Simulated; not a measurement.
All-electron atom: neutral lutetium in [Kr] 4d10 4f14 5s2 5p4 5d1 6s2 6p2 (not the ground configuration).

Calculated with a radial shooting solver on a logarithmic mesh with Libxc functionals: scalar-relativistic Kohn-Sham, Wu-Cohen GGA, spin-unpolarised, spherical densities, finite nucleus; Fermi nuclear charge, rms radius 5.37 fm.

Energy parts (hartree):
part                       energy
total                 -14557.8254
kinetic                15902.0094
electron-nucleus      -35841.1381
Hartree                 5679.7537
exchange-correlation    -298.4504

Orbitals (lengths in bohr, moments of r in powers of bohr; <r^-3> diverges for s and p1/2; r(90%) holds 90 % of the orbital's charge):
| orbital | occ. | eigenvalue (hartree) | <1/r> | r(90%) | <r^4> | <r^-3> |
|---|---|---|---|---|---|---|
| 1s | 2 | -2323.799 | 82.17 | 0.0351 | 7.075e-07 | - |
| 2s | 2 | -395.9861 | 19.18 | 0.127 | 0.0001081 | - |
| 2p | 6 | -348.5420 | 17.56 | 0.119 | 0.00008343 | 16860 |
| 3s | 2 | -90.08896 | 7.090 | 0.312 | 0.004026 | - |
| 3p | 6 | -75.84405 | 6.588 | 0.318 | 0.004286 | 3699 |
| 3d | 10 | -58.70859 | 6.237 | 0.299 | 0.003333 | 483.6 |
| 4s | 2 | -18.30756 | 2.999 | 0.687 | 0.09705 | - |
| 4p | 6 | -13.63372 | 2.733 | 0.739 | 0.1293 | 842.6 |
| 4d | 10 | -7.52897 | 2.418 | 0.824 | 0.1981 | 92.99 |
| 5s | 2 | -2.68748 | 1.153 | 1.66 | 3.271 | - |
| 5p | 4 | -1.56621 | 0.9722 | 1.96 | 6.418 | 115.8 |
| 4f | 14 | -0.82336 | 1.848 | 1.20 | 1.096 | 14.11 |
| 5d | 1 | -0.30982 | 0.6323 | 3.20 | 45.94 | 6.049 |
| 6s | 2 | -0.30062 | 0.4109 | 4.50 | 176.5 | - |
| 6p | 2 | -0.11691 | 0.3065 | 6.10 | 608.6 | 10.57 |

The highest occupied level is 6p at -3.181 eV. Summed over all electrons, <r^2> = 92.03 bohr^2, which gives a Langevin (diamagnetic) susceptibility term of -72.9 x 10^-6 cm^3/mol. The density falls to 0.001 e/bohr^3 at r = 5.40 bohr. The electron density at the nucleus is 1.176e+06 e/bohr^3 (large components only).

Time and hardware: the calculation behind this took 0.24 s of wall time on one thread (processor not recorded).
